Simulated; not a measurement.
A set of 12 reactions (redistribution), with CCSD(T)/CBS values in kJ/mol:

```
                                                                                                   reaction      ΔE
          `[GeH3][SiH2][SiH2][SiH2][GeH3]` + `CSS[SiH3]` → `CS[S][GeH3]` + `[SiH3][SiH2][SiH2][SiH2][GeH3]`    27.5
                                   `[OH][SnH]([F])[F]` + `C[SiH](I)CF` → `[F][SnH]([F])[I]` + `C[SiH](O)CF`   -78.5
                                      `B[CH2][SnH2][Cl]` + `C[SiH2]NCO` → `O[CH2][SnH2][Cl]` + `BCN[SiH2]C`    92.8
                     `C[Si@H](O)[Si@H](O)F` + `[SiH3]/C=C\CCl` → `O[Si@H](Cl)[Si@@H](O)F` + `CC/C=C/[SiH3]`  -131.6
              `C[Si@H](O)[Si@H](O)F` + `O[Si](O)(O)O[SiH2]F` → `O[SiH](F)O[SiH2]F` + `C[SiH](O)[Si](O)(O)O`    -2.5
                                                        `CO[SiH](C)S` + `FC1BO1` → `CO[SiH](C)F` + `SC1BO1`  -117.6
`[GeH3][SiH2][SiH2][SiH2][GeH3]` + `O[SiH2]S[SiH3]` → `[SiH3][SiH2][SiH2][SiH2][GeH3]` + `O[SiH2][S][GeH3]`    30.7
             `C[CH]([SiH3])[GeH3]` + `[CH3][In]([NH2])[TeH]` → `[CH3][In]([NH2])[GeH3]` + `CC([SiH3])[TeH]`    93.8
                                      `C[SiH2][AsH2]` + `CO[SiH](Cl)Cl` → `CO[AsH2]` + `C[SiH2][SiH](Cl)Cl`   171.0
                        `[OH][Al]([Cl])[Br]` + `C[N](C)[Ge][Cl]` → `[Cl][Al]([Cl])[Br]` + `C[N](C)[Ge][OH]`    35.8
                                `C#[C][AlH][NH2]` + `CS[SiH2][SiH2]N` → `CS[SiH2][AlH][NH2]` + `C#C[SiH2]N`    18.5
                            `N[SiH2]C[SiH2]N` + `[NH2][Al]([F])[F]` → `N[SiH2][Al]([NH2])[F]` + `N[SiH2]CF`   316.6
```

Gas-phase electronic energies from the program, PBE0-D4/def2-TZVP geometries. CCSD(T)/CBS is the MP2 limit (def2-TZVPP, def2-QZVPP) plus CCSD(T) − MP2 in def2-TZVPP, frozen cores. Double bonds are as drawn, so ΔE can hold a change between cis and trans. Functionals use def2-TZVPP. B3LYP here is the variant with VWN-RPA as its local correlation; programs differ in this. def2 core potentials past Kr. For As, Br, Ge, I, In, Sn, Te outer-core shells are correlated without core-valence functions, which leaves a few kJ/mol of doubt a bond. Scalar relativity is left out up to krypton. Each species was taken in one conformer, which may not be the lowest.

(1) Give the mean, mean absolute and largest difference (level minus CCSD(T)/CBS, kJ/mol) for: PBE-D4, r2SCAN-D4, B2PLYP, PBE0, B3LYP, HF/def2-TZVPP, MP2/def2-TZVPP, SCS-MP2/def2-TZVPP, CCSD(T)/def2-TZVPP, HF/def2-QZVPP, MP2/def2-QZVPP, SCS-MP2/def2-QZVPP, HF/CBS(def2), MP2/CBS(def2). (Best estimate.)

The largest T1 diagnostic in the set is 0.016, for `SC1BO1` (customary mark 0.02).

CCSD(T)/CBS is a level of theory with its own doubt, and the functionals carry their triple-zeta basis error, so these figures describe this set and don't rank the functionals.

Results:

(1) The program gave:
```csv
level,mean,mean absolute,largest
PBE-D4,-4.8,9.7,-35.1
r2SCAN-D4,-0.9,2.5,-8.9
B2PLYP,-2.3,2.7,-10.0
PBE0,-3.5,6.2,-28.7
B3LYP,-5.2,6.7,-28.0
HF/def2-TZVPP,-2.7,7.8,16.4
MP2/def2-TZVPP,2.9,4.2,19.0
SCS-MP2/def2-TZVPP,0.3,1.7,6.4
CCSD(T)/def2-TZVPP,-0.4,2.0,3.5
HF/def2-QZVPP,-2.9,7.4,-17.0
MP2/def2-QZVPP,3.0,5.0,21.8
SCS-MP2/def2-QZVPP,0.4,2.0,9.4
HF/CBS(def2),-3.0,7.4,-17.2
MP2/CBS(def2),3.3,5.4,22.2
```

Wall times of runs on species here (4 to 17 atoms): PBE-D4/def2-TZVPP single point (45 runs), 1 to 14 s each on 2 to 4 threads, plus one NVIDIA H100 GPU for 9 of the runs; PBE0-D4/def2-TZVPP single point (45 runs), 1.1 to 20 s each on 2 to 4 threads, plus one NVIDIA H100 GPU for 9 of the runs; CCSD(T)/def2-QZVPP single point, 6.5 s on one NVIDIA H100 GPU, with 2 threads; MP2/def2-QZVPP single point (44 runs), 2.8 to 67 s each on 2 to 4 threads, plus one NVIDIA H100 GPU for 12 of the runs; CCSD(T)/def2-TZVPP single point (45 runs), 2.4 s to 20 min each on 2 to 4 threads, plus one NVIDIA H100 GPU for 13 of the runs; PBE0-D4/def2-TZVP vibrational analysis (27 runs), 30 s to 8.3 min each on 2 to 4 threads, plus one NVIDIA H100 GPU for 3 of the runs. They ran on various AMD EPYC, Arm Neoverse and Intel Xeon processors (where recorded). Some hosts and some GPUs were shared, so the times are rough. The program was a development build.
